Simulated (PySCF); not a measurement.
Computed with PBE0-D3(BJ)/def2-TZVP run with PySCF.

```python
import json, numpy as np
from pyscf import gto, dft
from fastk import lowrank_exchange
atoms = """
B     -0.870769    -0.561574     0.286479
C     -0.220150     0.715304    -0.088322
Si     1.008591    -0.397219     0.412956
H     -1.874746    -1.181287     0.401413
H     -0.532486     1.685965    -0.451743
H      2.489563    -0.261187     0.510382
"""
def scf(charge, spin, dm0=None):
    mol = gto.M(atom=atoms, basis='def2-tzvp', ecp={}, charge=charge, spin=spin, verbose=4, max_memory=1680)
    mf = dft.KS(mol, xc='pbe0').density_fit(auxbasis="def2-universal-jkfit")
    mf.disp = 'd3bj'
    mf.grids.level = 3
    mf.conv_tol = 1e-8
    mf.max_cycle = 60
    mf.kernel(dm0)
    if not mf.converged:
        mf = mf.newton().run(mf.mo_coeff, mf.mo_occ).undo_soscf()
    return mf
mf = scf(0, 0)
lowrank_exchange(mf)  # same exchange matrices as the stock routine, built faster for response steps
e, occ = np.ravel(mf.mo_energy), np.ravel(mf.mo_occ)
ev = 27.211386245988
occupied, empty = np.sort(e[occ > 0]) * ev, np.sort(e[occ == 0]) * ev
print("highest occupied levels (eV):", np.round(occupied[-6:], 3))
print("lowest empty levels (eV):", np.round(empty[:6], 3))
res = dict(converged=bool(mf.converged), energy=mf.e_tot, dispersion=float(mf.get_dispersion()) if mf.do_disp() else 0.0, nlc=bool(mf.do_nlc()), nao=mf.mol.nao, cycles=mf.cycles,
           occupied=occupied[-8:].tolist(), empty=empty[:8].tolist(), dipole=mf.dip_moment().tolist(), s2=float(mf.spin_square()[0]),
           mulliken=mf.mulliken_pop(verbose=3)[1].tolist(), meta_lowdin=mf.mulliken_meta(verbose=3)[1].tolist())
mf.grids = dft.gen_grid.Grids(mf.mol).set(level=1).build()  # coarser grid for the response steps
res["stable_to_uks"] = bool(mf.stability(internal=False, external=True, return_status=True)[3])
json.dump(res, open("result.json", "w"))
```

Output (fastk is a local helper that only speeds up exchange builds; the second block of atomic charges is the meta-Löwdin one):

```
nuclear repulsion = 75.9341457275679
number of shells = 47
number of NR pGTOs = 179
number of NR cGTOs = 117
basis = def2-tzvp
ecp = {}

******** <class 'pyscf.df.df_jk.DFRKS'> ********
method = DFRKS
initial guess = minao
damping factor = 0
level_shift factor = 0
DIIS = <class 'pyscf.scf.diis.CDIIS'>
diis_start_cycle = 1
diis_space = 8
diis_damp = 0
SCF conv_tol = 1e-08
SCF conv_tol_grad = None
SCF max_cycles = 60
direct_scf = False
XC library pyscf.dft.libxc version 7.1.2
    S. Lehtola, C. Steigemann, M. J. T. Oliveira, and M. A. L. Marques,  SoftwareX 7, 1–5 (2018)
XC functionals = pbe0
    C. Adamo and V. Barone,  J. Chem. Phys. 110, 6158 (1999)
    M. Ernzerhof and G. E. Scuseria,  J. Chem. Phys. 110, 5029 (1999)
radial grids:
    Treutler-Ahlrichs [JCP 102, 346 (1995); DOI:10.1063/1.469408] (M4) radial grids

becke partition: Becke, JCP 88, 2547 (1988); DOI:10.1063/1.454033
grids dens level: 3
symmetrized grids: False
small_rho_cutoff = 0
Initial guess from minao.
tot grids = 76768
******** <class 'pyscf.df.df.DF'> ********
auxbasis = def2-universal-jkfit
Calc dispersion correction with DFTD3.
Parameters: xc=pbe0, version=d3bj, atm=False
init E= -354.243675281655
  HOMO = -0.279923128101306  LUMO = -0.0949266901291708  gap/eV = 5.03401
cycle= 1 E= -353.900082851145  delta_E= 0.344  |g|= 0.501  |ddm|= 1.97
  HOMO = -0.200136465031502  LUMO = -0.0425429825601498  gap/eV = 4.28834
cycle= 2 E= -353.627761105609  delta_E= 0.272  |g|= 1.01  |ddm|= 1.35
  HOMO = -0.252739215278485  LUMO = -0.05147378866506  gap/eV = 5.47671
cycle= 3 E= -353.977255175706  delta_E= -0.349  |g|= 0.0671  |ddm|= 1.03
  HOMO = -0.265755455683877  LUMO = -0.061865478131395  gap/eV = 5.54813
cycle= 4 E= -353.978796680125  delta_E= -0.00154  |g|= 0.0327  |ddm|= 0.106
  HOMO = -0.260808435247029  LUMO = -0.0569822176751735  gap/eV = 5.54639
cycle= 5 E= -353.979161531375  delta_E= -0.000365  |g|= 0.00546  |ddm|= 0.038
  HOMO = -0.261235586464608  LUMO = -0.0569400962170121  gap/eV = 5.55916
cycle= 6 E= -353.979170233553  delta_E= -8.7e-06  |g|= 0.00048  |ddm|= 0.00568
  HOMO = -0.261232758908886  LUMO = -0.0569431537979632  gap/eV = 5.55900
cycle= 7 E= -353.979170314564  delta_E= -8.1e-08  |g|= 0.000266  |ddm|= 0.000884
  HOMO = -0.261248780610149  LUMO = -0.0569401527091493  gap/eV = 5.55952
cycle= 8 E= -353.979170335708  delta_E= -2.11e-08  |g|= 0.000116  |ddm|= 0.0003
  HOMO = -0.261249044435569  LUMO = -0.0569473422140163  gap/eV = 5.55933
cycle= 9 E= -353.979170340466  delta_E= -4.76e-09  |g|= 1.22e-05  |ddm|= 0.00014
  HOMO = -0.261248561258487  LUMO = -0.0569464630558656  gap/eV = 5.55934
Extra cycle  E= -353.979170340538  delta_E= -7.14e-11  |g|= 5.48e-06  |ddm|= 2.43e-05
converged SCF energy = -353.979170340538
highest occupied levels (eV): [-14.287 -12.935 -11.626  -8.416  -7.985  -7.109]
lowest empty levels (eV): [-1.55  -0.717  0.035  0.789  1.634  2.431]
Calc dispersion correction with DFTD3.
Parameters: xc=pbe0, version=d3bj, atm=False
Dipole moment(X, Y, Z, Debye):  1.42218,  0.23600,  0.05743
 ** Mulliken atomic charges  **
charge of    0B =     -0.00827
charge of    1C =     -0.24959
charge of    2Si =      0.05136
charge of    3H =      0.04829
charge of    4H =      0.14095
charge of    5H =      0.01726
 ** Mulliken atomic charges  **
charge of    0B =     -0.16613
charge of    1C =     -0.41425
charge of    2Si =      0.43535
charge of    3H =      0.03741
charge of    4H =      0.13882
charge of    5H =     -0.03120
tot grids = 24192
rhf_real2complex: lowest eigs of H = [0.13732494 0.17308662 0.1840639 ]
<class 'pyscf.df.df_jk.DFRKS'> wavefunction is stable in the real -> complex stability analysis
rhf_external: lowest eigs of H = [0.08970414 0.09893935 0.10583931]
<class 'pyscf.df.df_jk.DFRKS'> wavefunction is stable in the RHF/RKS -> UHF/UKS stability analysis
```

Cost: roughly 12 core-seconds.
